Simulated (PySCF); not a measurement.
C$_{4}$H$_{5}$N, triplet, at a GFN2-xTB geometry (a higher spin typed on purpose: for a closed-shell molecule this is an excited state); M06/3-21G run with PySCF.

This input is right and runs as meant.

PySCF was given this input:
```python
from pyscf import gto, scf, dft

mol = gto.M(
    atom='''
C 
C  1 1.352258
C  2 1.429880 1 108.439990
N  3 1.418538 2 109.704098 1 7.914986
C  4 1.427909 3 104.079739 2 -15.426062
H  1 1.071076 2 129.004316 3 -179.589723
H  2 1.073416 1 127.902414 6 -0.474830
H  3 1.073724 4 121.081847 5 151.775620
H  4 1.015557 3 116.287331 8 22.357568
H  5 1.083823 4 119.279809 9 2.340053
''',
    basis='3-21g',
    charge=0,
    spin=2,
    verbose=4,
)

mf = dft.UKS(mol)
mf.xc = 'm06'
mf.kernel()
```

It converges to -208.77097 Eh.

Edit:
```diff
 mf.xc = 'm06'
+mf.disp = 'd3-bj'
 mf.kernel()
```

### Question
What happens when this is run?

### Answer
The dispersion key is misspelt. The program stops before any SCF cycle: `ValueError: Unknown dispersion version d3-bj.`.

Edit:
```diff
 mf = dft.UKS(mol)
-mf.xc = 'm06'
+mf0 = mf
+mf = mf0.density_fit(auxbasis='def2-universal-jkfit')
+mf0.xc = 'm06'
 mf.kernel()
```

### Question
What does the program do after this edit?

### Answer
xc was set on the first object after density_fit() had made a second one. The run ends without an error, but with the wrong result: -206.99479 Eh against -208.77097 Eh for the correct input (1114.6 kcal/mol). Signs: functional in use LDA,VWN in place of m06; <S^2> 2.00 in place of 2.01.

Edit:
```diff
 H  2 1.073416 1 127.902414 6 -0.474830
-H  3 1.073724 4 121.081847 5 151.775620
+H  3 1.073724 3 121.081847 5 151.775620
 H  4 1.015557 3 116.287331 8 22.357568
```

### Question
What happens when this is run?

### Answer
Row 8 names one atom for both the bond and the angle. The program stops before any SCF cycle: `numpy.linalg.LinAlgError: A singular matrix detected: slice(s) [0] are singular.`.
